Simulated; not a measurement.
Species: (CH2=CHSiO1.5)8 cube (charge 0, multiplicity 1).

These are PBE-D3(BJ)/def2-SVP in values and carry that method's errors. No frequencies were computed at this level.

Input:
```yaml
crystal:
  periodic: [false, false, false]
  atoms:
    - { symbol: Si, position_ang: [2.353685, 0.087089, 1.584892] }
    - { symbol: Si, position_ang: [0.163698, 2.271026, 1.570809] }
    - { symbol: Si, position_ang: [-2.02852, 0.077391, 1.514937] }
    - { symbol: Si, position_ang: [0.172352, -2.10168, 1.531084] }
    - { symbol: Si, position_ang: [2.39673, 0.121825, -1.515537] }
    - { symbol: Si, position_ang: [0.194919, 2.297717, -1.523124] }
    - { symbol: Si, position_ang: [-1.989665, 0.096712, -1.563561] }
    - { symbol: Si, position_ang: [0.22007, -2.071965, -1.567669] }
    - { symbol: O, position_ang: [1.497841, 1.420984, 1.921391] }
    - { symbol: O, position_ang: [1.495858, -1.246505, 1.905739] }
    - { symbol: O, position_ang: [2.839616, 0.10316, 0.04038] }
    - { symbol: O, position_ang: [-1.170806, 1.404794, 1.864587] }
    - { symbol: O, position_ang: [0.200558, 2.76538, 0.028161] }
    - { symbol: O, position_ang: [-1.169657, -1.254796, 1.845971] }
    - { symbol: O, position_ang: [-2.509637, 0.084396, -0.03022] }
    - { symbol: O, position_ang: [0.221585, -2.559361, -0.022297] }
    - { symbol: O, position_ang: [1.535533, 1.450818, -1.856709] }
    - { symbol: O, position_ang: [1.552076, -1.20921, -1.891455] }
    - { symbol: O, position_ang: [-1.1329, 1.437812, -1.861967] }
    - { symbol: O, position_ang: [-1.117412, -1.223402, -1.896056] }
    - { symbol: C, position_ang: [3.884244, 0.083804, 2.669078] }
    - { symbol: C, position_ang: [4.17496, -0.849087, 3.56194] }
    - { symbol: H, position_ang: [4.573198, 0.909497, 2.546202] }
    - { symbol: H, position_ang: [3.51928, -1.688469, 3.719035] }
    - { symbol: H, position_ang: [5.068317, -0.814478, 4.166817] }
    - { symbol: C, position_ang: [0.137705, 3.788899, 2.671854] }
    - { symbol: C, position_ang: [-0.855346, 4.112861, 3.485064] }
    - { symbol: H, position_ang: [1.000978, 4.440188, 2.630493] }
    - { symbol: H, position_ang: [-1.734357, 3.495581, 3.559323] }
    - { symbol: H, position_ang: [-0.833407, 4.997551, 4.103055] }
    - { symbol: C, position_ang: [-3.552594, 0.072203, 2.608796] }
    - { symbol: C, position_ang: [-4.798921, -0.009759, 2.170222] }
    - { symbol: H, position_ang: [-3.387368, 0.140515, 3.676479] }
    - { symbol: H, position_ang: [-5.011615, -0.079549, 1.117171] }
    - { symbol: H, position_ang: [-5.649221, -0.010751, 2.835202] }
    - { symbol: C, position_ang: [0.160136, -3.645874, 2.595511] }
    - { symbol: C, position_ang: [-0.810655, -3.976788, 3.432489] }
    - { symbol: H, position_ang: [1.012104, -4.307832, 2.509273] }
    - { symbol: H, position_ang: [-1.677963, -3.349769, 3.550192] }
    - { symbol: H, position_ang: [-0.781207, -4.876584, 4.028014] }
    - { symbol: C, position_ang: [3.949188, 0.147178, -2.567441] }
    - { symbol: C, position_ang: [5.181858, 0.063773, -2.091817] }
    - { symbol: H, position_ang: [3.815655, 0.236159, -3.637661] }
    - { symbol: H, position_ang: [5.362393, -0.025378, -1.034068] }
    - { symbol: H, position_ang: [6.052057, 0.08097, -2.730231] }
    - { symbol: C, position_ang: [0.188707, 3.833753, -2.598862] }
    - { symbol: C, position_ang: [-0.736024, 4.114085, -3.503785] }
    - { symbol: H, position_ang: [1.003041, 4.533188, -2.462071] }
    - { symbol: H, position_ang: [-1.564505, 3.447697, -3.673965] }
    - { symbol: H, position_ang: [-0.705788, 5.009982, -4.105079] }
    - { symbol: C, position_ang: [-3.499613, 0.107661, -2.67762] }
    - { symbol: C, position_ang: [-3.61184, -0.582923, -3.801452] }
    - { symbol: H, position_ang: [-4.329119, 0.733967, -2.37546] }
    - { symbol: H, position_ang: [-2.813869, -1.219962, -4.143399] }
    - { symbol: H, position_ang: [-4.495261, -0.544057, -4.420629] }
    - { symbol: C, position_ang: [0.236256, -3.591217, -2.667828] }
    - { symbol: C, position_ang: [-0.821506, -4.072919, -3.301537] }
    - { symbol: H, position_ang: [1.181477, -4.105628, -2.78157] }
    - { symbol: H, position_ang: [-1.783234, -3.595751, -3.218689] }
    - { symbol: H, position_ang: [-0.773766, -4.95462, -3.922401] }
basis:
  gaussian: { orbitals: def2-svp }
hamiltonian:
  xc: pbe
  dispersion: d3bj
relax:
  max_steps: 150
  f_tol: 0.02
scf:
  lower_state_search: "off"
```

Output:

```
Functional definition: PBE
these checks for a lower state are left out or cut short: stability, starts, cluster_reference, orbital_swaps, neighbouring_geometries, increment
7204 factors; their error is unknown
mean field evaluation 1: about -104370.0073 eV, gradient 2.1e2 eV
mean field evaluation 2: about -104240.9932 eV, gradient 3.3e2 eV
mean field evaluation 4: about -104463.6503 eV, gradient 1.9e1 eV
mean field evaluation 8: about -104464.5027 eV, gradient 3.7e-1 eV
mean field evaluation 16: about -104464.0303 eV, gradient 2.1e-2 eV
mean field -104464.03024879 eV, -3838.9823033802 hartree, gradient 6.5e-6 eV, S^2 0.000000; 0 other end points of the search recorded, 0 dependent functions left out
reference -104464.03034343 eV, -3838.9823068580 hartree; 164, 164 occupied and 492, 492 virtual orbitals, 7204 factors
relax step   1: F+E_penalty+E_count = -104466.80047516 eV  Δ(F+E_penalty+E_count) = +0.000e0 eV  max|allowed force component| = 2.276e0 eV/Å  Δτ_max = 0.0000 Å  (25 SCF iters, accepted)
these checks for a lower state are left out or cut short: stability, starts, cluster_reference, orbital_swaps, neighbouring_geometries, increment
7204 factors; their error is unknown
mean field evaluation 32: about -104465.1799 eV, gradient 5.5e-1 eV
mean field -104465.18066179 eV, -3839.0245802782 hartree, gradient 1.6e-6 eV, S^2 0.000000; 0 other end points of the search recorded, 0 dependent functions left out
reference -104465.18075812 eV, -3839.0245838181 hartree; 164, 164 occupied and 492, 492 virtual orbitals, 7204 factors
relax step   2: F+E_penalty+E_count = -104467.90269026 eV  Δ(F+E_penalty+E_count) = -1.102e0 eV  max|allowed force component| = 1.210e0 eV/Å  Δτ_max = 0.0733 Å  (22 SCF iters, accepted)
these checks for a lower state are left out or cut short: stability, starts, cluster_reference, orbital_swaps, neighbouring_geometries, increment
7204 factors; their error is unknown
mean field -104465.52533273 eV, -3839.0372467014 hartree, gradient 2.1e-6 eV, S^2 0.000000; 0 other end points of the search recorded, 0 dependent functions left out
reference -104465.52542996 eV, -3839.0372502749 hartree; 164, 164 occupied and 492, 492 virtual orbitals, 7204 factors
relax step   3: F+E_penalty+E_count = -104468.20215725 eV  Δ(F+E_penalty+E_count) = -2.995e-1 eV  max|allowed force component| = 1.140e-1 eV/Å  Δτ_max = 0.0974 Å  (20 SCF iters, accepted)
these checks for a lower state are left out or cut short: stability, starts, cluster_reference, orbital_swaps, neighbouring_geometries, increment
7204 factors; their error is unknown
mean field -104465.53524142 eV, -3839.0376108392 hartree, gradient 1.8e-6 eV, S^2 0.000000; 0 other end points of the search recorded, 0 dependent functions left out
reference -104465.53533854 eV, -3839.0376144082 hartree; 164, 164 occupied and 492, 492 virtual orbitals, 7204 factors
relax step   4: F+E_penalty+E_count = -104468.21376491 eV  Δ(F+E_penalty+E_count) = -1.161e-2 eV  max|allowed force component| = 5.455e-2 eV/Å  Δτ_max = 0.0933 Å  (21 SCF iters, accepted)
these checks for a lower state are left out or cut short: stability, starts, cluster_reference, orbital_swaps, neighbouring_geometries, increment
7204 factors; their error is unknown
mean field -104465.53693046 eV, -3839.0376729101 hartree, gradient 1.8e-6 eV, S^2 0.000000; 0 other end points of the search recorded, 0 dependent functions left out
reference -104465.53702755 eV, -3839.0376764781 hartree; 164, 164 occupied and 492, 492 virtual orbitals, 7204 factors
relax step   5: F+E_penalty+E_count = -104468.21620834 eV  Δ(F+E_penalty+E_count) = -2.443e-3 eV  max|allowed force component| = 8.835e-2 eV/Å  Δτ_max = 0.0510 Å  (21 SCF iters, accepted)
these checks for a lower state are left out or cut short: stability, starts, cluster_reference, orbital_swaps, neighbouring_geometries, increment
7204 factors; their error is unknown
mean field evaluation 64: about -104465.5388 eV, gradient 1.8e-6 eV
mean field -104465.53875520 eV, -3839.0377399683 hartree, gradient 1.8e-6 eV, S^2 0.000000; 0 other end points of the search recorded, 0 dependent functions left out
reference -104465.53885226 eV, -3839.0377435351 hartree; 164, 164 occupied and 492, 492 virtual orbitals, 7204 factors
relax step   6: F+E_penalty+E_count = -104468.21854081 eV  Δ(F+E_penalty+E_count) = -2.332e-3 eV  max|allowed force component| = 1.948e-2 eV/Å  Δτ_max = 0.0219 Å  (21 SCF iters, accepted)
Total energy: -104468.21863787 eV, -3839.1362238397 hartree
Atom 0 at     2.465107     0.095134     1.622422 Å, force    -0.004783     0.010022     0.003271 eV/Å
Atom 1 at     0.204855     2.354436     1.617235 Å, force     0.010777    -0.000226    -0.007389 eV/Å
Atom 2 at    -2.068209     0.088827     1.577429 Å, force     0.000266    -0.007569    -0.004334 eV/Å
Atom 3 at     0.210643    -2.155731     1.584517 Å, force    -0.000560     0.004302    -0.003317 eV/Å
Atom 4 at     2.483420     0.137005    -1.582934 Å, force    -0.010336     0.002661    -0.004718 eV/Å
Atom 5 at     0.212750     2.380837    -1.571311 Å, force     0.019477    -0.000700     0.007163 eV/Å
Atom 6 at    -2.053114     0.101825    -1.602046 Å, force     0.004819    -0.007026    -0.001670 eV/Å
Atom 7 at     0.229637    -2.125106    -1.624773 Å, force    -0.003292     0.008963    -0.001089 eV/Å
Atom 8 at     1.567608     1.457765     1.939928 Å, force    -0.000786    -0.003078     0.002187 eV/Å
Atom 9 at     1.568071    -1.265704     1.946248 Å, force    -0.000140    -0.002599     0.002103 eV/Å
Atom 10 at     2.913856     0.109792     0.021604 Å, force     0.003989    -0.005571    -0.002061 eV/Å
Atom 11 at    -1.155645     1.439766     1.892658 Å, force    -0.002812     0.006493    -0.000859 eV/Å
Atom 12 at     0.251338     2.836773     0.026902 Å, force    -0.002977     0.003466    -0.000175 eV/Å
Atom 13 at    -1.153559    -1.260954     1.898805 Å, force     0.000582     0.001762     0.003708 eV/Å
Atom 14 at    -2.548504     0.081628    -0.014593 Å, force    -0.001331    -0.000961     0.005453 eV/Å
Atom 15 at     0.258700    -2.568491    -0.023601 Å, force     0.005192    -0.000726    -0.000742 eV/Å
Atom 16 at     1.577811     1.492742    -1.906834 Å, force    -0.001242     0.003005    -0.002497 eV/Å
Atom 17 at     1.574550    -1.207420    -1.951986 Å, force    -0.000754    -0.001840    -0.000878 eV/Å
Atom 18 at    -1.142933     1.465295    -1.863067 Å, force    -0.004642     0.002146     0.003876 eV/Å
Atom 19 at    -1.151660    -1.251845    -1.938349 Å, force     0.000738    -0.000242     0.001138 eV/Å
Atom 20 at     3.972824     0.069126     2.694429 Å, force     0.008312    -0.002317     0.004992 eV/Å
Atom 21 at     4.213690    -0.920571     3.576915 Å, force     0.001872     0.000279     0.001476 eV/Å
Atom 22 at     4.698454     0.898707     2.609353 Å, force    -0.003655     0.002342    -0.005196 eV/Å
Atom 23 at     3.511047    -1.763269     3.693921 Å, force    -0.000858    -0.000095    -0.002302 eV/Å
Atom 24 at     5.112440    -0.931654     4.217495 Å, force     0.001399    -0.001236     0.000118 eV/Å
Atom 25 at     0.151054     3.838601     2.720132 Å, force    -0.005320    -0.003014     0.005555 eV/Å
Atom 26 at    -0.882473     4.087486     3.548125 Å, force    -0.000901     0.005332     0.003696 eV/Å
Atom 27 at     0.998562     4.547604     2.692703 Å, force     0.000601    -0.002722    -0.002049 eV/Å
Atom 28 at    -1.747565     3.404740     3.602690 Å, force     0.000570    -0.004872    -0.001184 eV/Å
Atom 29 at    -0.911813     4.976966     4.200983 Å, force    -0.000401    -0.000933     0.000891 eV/Å
Atom 30 at    -3.579237     0.084120     2.645623 Å, force    -0.008517     0.004766     0.003984 eV/Å
Atom 31 at    -4.826278     0.034544     2.136808 Å, force    -0.001241    -0.000025    -0.000059 eV/Å
Atom 32 at    -3.450444     0.119274     3.743149 Å, force     0.007409    -0.000158    -0.002118 eV/Å
Atom 33 at    -4.996190    -0.003135     1.047201 Å, force     0.002494     0.001972    -0.000583 eV/Å
Atom 34 at    -5.723920     0.027612     2.778990 Å, force    -0.001083     0.000721    -0.000369 eV/Å
Atom 35 at     0.170987    -3.677572     2.635447 Å, force    -0.005682    -0.008755     0.002348 eV/Å
Atom 36 at    -0.845470    -3.946997     3.478301 Å, force    -0.000600    -0.003670     0.001783 eV/Å
Atom 37 at     1.012224    -4.391329     2.565691 Å, force     0.001442     0.004053    -0.004552 eV/Å
Atom 38 at    -1.704473    -3.261050     3.573823 Å, force     0.000225     0.002899    -0.002483 eV/Å
Atom 39 at    -0.866090    -4.856932     4.102673 Å, force    -0.000107     0.000727     0.001446 eV/Å
Atom 40 at     4.024592     0.150229    -2.606129 Å, force     0.005140    -0.000473     0.004509 eV/Å
Atom 41 at     5.255078     0.096383    -2.059448 Å, force     0.006973    -0.000731    -0.002898 eV/Å
Atom 42 at     3.927752     0.202698    -3.705943 Å, force    -0.003337    -0.001041     0.001999 eV/Å
Atom 43 at     5.391778     0.042360    -0.965842 Å, force    -0.003400     0.001233     0.002906 eV/Å
Atom 44 at     6.172205     0.102214    -2.673616 Å, force     0.000223     0.000688     0.000802 eV/Å
Atom 45 at     0.160628     3.880339    -2.653162 Å, force    -0.008190    -0.002400    -0.004670 eV/Å
Atom 46 at    -0.829521     4.098082    -3.540784 Å, force    -0.000929     0.006015    -0.005703 eV/Å
Atom 47 at     0.976080     4.621506    -2.566738 Å, force    -0.000140    -0.003479     0.001902 eV/Å
Atom 48 at    -1.660129     3.381106    -3.657224 Å, force    -0.001776    -0.004835     0.002677 eV/Å
Atom 49 at    -0.853946     4.993243    -4.186093 Å, force    -0.001930    -0.000713     0.000155 eV/Å
Atom 50 at    -3.539372     0.122638    -2.705882 Å, force    -0.010916     0.009234    -0.012904 eV/Å
Atom 51 at    -3.681771    -0.703773    -3.760941 Å, force     0.007136    -0.003588     0.002843 eV/Å
Atom 52 at    -4.337890     0.857662    -2.493606 Å, force     0.007368    -0.001281     0.001150 eV/Å
Atom 53 at    -2.907722    -1.448677    -4.013546 Å, force    -0.001115     0.003213     0.003470 eV/Å
Atom 54 at    -4.566998    -0.672414    -4.418983 Å, force    -0.008521     0.002063    -0.002027 eV/Å
Atom 55 at     0.228107    -3.633425    -2.697236 Å, force     0.002391    -0.015642    -0.004076 eV/Å
Atom 56 at    -0.842526    -4.019240    -3.418828 Å, force    -0.000891     0.004773     0.004246 eV/Å
Atom 57 at     1.147010    -4.246773    -2.737367 Å, force    -0.001772     0.004420     0.003257 eV/Å
Atom 58 at    -1.781948    -3.440428    -3.404043 Å, force     0.003770    -0.000903     0.001349 eV/Å
Atom 59 at    -0.833159    -4.926271    -4.047292 Å, force     0.001773    -0.004132    -0.003551 eV/Å
Dipole moment:    -0.122211    -0.064784     0.001313 e Å
Checks for a lower state left out: stability, starts, cluster_reference, orbital_swaps, neighbouring_geometries, increment
```

Cost: very roughly 17 core-minutes.
